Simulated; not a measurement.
Coupled-cluster diagnostics for MoCp(NO)2F (C5H5FMoN2O2).

Geometry of the singlet (PBE-D4/def2-SVP):

Cartesian coordinates in Å:
```
Mo -0.559 0.797 0.000
C 0.880 -0.557 1.352
C 1.414 -0.441 0.017
C 0.505 -1.081 -0.878
C -0.596 -1.596 -0.101
C -0.350 -1.272 1.265
H 1.340 -0.166 2.268
H 2.360 0.043 -0.258
H 0.627 -1.176 -1.964
H -1.465 -2.139 -0.492
H -1.033 -1.470 2.100
N -1.262 1.162 -1.648
O -1.523 1.218 -2.801
N 0.419 2.342 -0.004
O 1.260 3.171 -0.080
F -2.018 1.165 1.225
```

In the def2 sets Mo takes a core potential; there is no spin–orbit coupling. Correlated methods freeze 10 core orbitals; core or outer-core shells of Mo are correlated, in sets that lack core-valence functions.

Task: Estimate the CCSD(T) correlation energy, the shares of MP2 and (T), T1 and the reference's ⟨S²⟩ for: charge 0, singlet, own geometry in def2-TZVPP; and the rough time on 2 threads of AMD EPYC 7R13 on a shared host and a share (18 GiB) of an NVIDIA H100 80GB HBM3.

Result: 
```json
{"state": "charge 0, singlet, own geometry", "basis": "def2-TZVPP", "correlation (eV)": "-72.371", "MP2 share (%)": "97.5", "(T) share (%)": "6.1", "T1": "0.035", "⟨S²⟩ (pure)": "0.00 (0.00)", "wall time": "4.7 min", "remarks": "restricted SCF unstable"}
```
Customary marks for T1 are 0.02 (closed shells), 0.045 (open shells) and about 0.05 (3d metals). T1 exceeds 0.02 in 1 of 1 rows and 0.045 in 0; the higher it lies, the less the single-reference result can be trusted.
